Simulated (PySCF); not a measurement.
Geometry (Å), X unknown:
```
atom      x      y      z
  X1   0.00   0.00   0.00
  C2  -0.01   0.00   2.01
  O3  -0.02   0.00   3.15
  C4   0.01   0.00  -2.01
  O5   0.02   0.01  -3.15
  C6   2.01   0.01   0.01
  O7   3.15   0.01   0.01
  C8  -2.01  -0.01  -0.01
  O9  -3.15  -0.01  -0.01
 C10  -0.01   2.01   0.00
 O11  -0.02   3.15   0.01
 C12   0.01  -2.01   0.00
 O13   0.02  -3.15   0.00
```

Total charge 0, multiplicity 1, GFN2-xTB geometry.

GIAO shieldings of the other atoms, PBE0, x2c-TZVPall-2c with free s on X and pcSseg-1 elsewhere, two-component X2C with screened spin–orbit coupling, gas phase (PySCF).

| atoms | spin-free (ppm) | with spin–orbit (ppm) |
| --- | --- | --- |
| O3/O5/O7/O9/O11/O13 | -69.8 | -71.3 |
| C2/C4/C6/C8/C10/C12 | -23.1 | -13.8 |

The difference holds spin–orbit coupling.

Task: What is X, and roughly what is its own shielding with spin–orbit coupling?

Result: X is tungsten (W); σ = 8788 ppm at X1. The compound is SMILES [O+]#[C-]->[W](<-[C-]#[O+])(<-[C-]#[O+])(<-[C-]#[O+])(<-[C-]#[O+])<-[C-]#[O+], C₆O₆W.

Of two timed runs behind this (inputs of 13 atoms), the shorter needed 4.7 min of wall time and the longer 19 min, on one thread of Arm Neoverse V1. The hosts were shared with other jobs, which can slow a run.
